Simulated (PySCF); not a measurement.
**Level dependence for SMILES Ic1cccnc1, C$_{5}$H$_{4}$IN**

Geometry:
```
atom   x (Å)   y (Å)   z (Å)
  I1   3.129   0.838  -0.232
  C2   1.126   0.242  -0.048
  C3   0.100   1.185  -0.019
  C4  -1.208   0.722   0.102
  C5  -1.426  -0.652   0.188
  N6  -0.444  -1.549   0.161
  C7   0.806  -1.116   0.046
  H8   0.316   2.253  -0.089
  H9  -2.046   1.421   0.129
 H10  -2.444  -1.046   0.284
 H11   1.597  -1.874   0.026
```

Two-component X2C with spin–orbit coupling, PySCF, PBE0-D3(BJ)/def2-SVP geometry. At PBE/pcSseg-1 (x2c-TZVPall-2c with free s on I), spin–orbit X2C: σ(I, atom 1), ppm = 4582; σ(C2), ppm = 76.7; Vzz(I, atom 1), au = 11.945.

How do these values move with PBE0/pcJ-1 (dyall-v2z on I), spin–orbit X2C; B3LYP/pcJ-1 (dyall-v2z on I), spin–orbit X2C; BHandHLYP/pcJ-1 (dyall-v2z on I), spin–orbit X2C; KT2/pcJ-1 (dyall-v2z on I), spin–orbit X2C; PBE/pcJ-1 (dyall-v2z on I), spin–orbit X2C?

## Answers


```csv
level,"σ(I, atom 1), ppm","σ(C2), ppm","Vzz(I, atom 1), au",basis functions
"PBE0/pcJ-1 (dyall-v2z on I), spin–orbit X2C",4788,84.2,12.409,323
"B3LYP/pcJ-1 (dyall-v2z on I), spin–orbit X2C",4673,78.4,12.523,323
"BHandHLYP/pcJ-1 (dyall-v2z on I), spin–orbit X2C",4881,90.5,12.888,323
"KT2/pcJ-1 (dyall-v2z on I), spin–orbit X2C",4709,90.0,11.648,323
"PBE/pcJ-1 (dyall-v2z on I), spin–orbit X2C",4605,74.2,11.999,323
```

σ(I, atom 1), ppm: from 4582 (PBE/pcSseg-1 (x2c-TZVPall-2c with free s on I), spin–orbit X2C) to 4881 (BHandHLYP/pcJ-1 (dyall-v2z on I), spin–orbit X2C). σ(C2), ppm: from 74.2 (PBE/pcJ-1 (dyall-v2z on I), spin–orbit X2C) to 90.5 (BHandHLYP/pcJ-1 (dyall-v2z on I), spin–orbit X2C). Vzz(I, atom 1), au: from 11.648 (KT2/pcJ-1 (dyall-v2z on I), spin–orbit X2C) to 12.888 (BHandHLYP/pcJ-1 (dyall-v2z on I), spin–orbit X2C).

Cost: 6 timed runs behind this (inputs of 11 atoms) took 1.9 to 6.2 min of wall time each (median 3.2 min), on one thread of various AMD EPYC and Intel Xeon processors. Among them: KT2/pcJ-1 I:dyall-v2z NMR shielding, 1.9 min; PBE/pcJ-1 I:dyall-v2z NMR shielding, 3 min; PBE0/pcJ-1 I:dyall-v2z NMR shielding, 3.4 min; B3LYP/pcJ-1 I:dyall-v2z NMR shielding, 5.8 min; BHandHLYP/pcJ-1 I:dyall-v2z NMR shielding, 6.2 min. This isn't a like-for-like benchmark. The hosts were shared, so the times are rough.
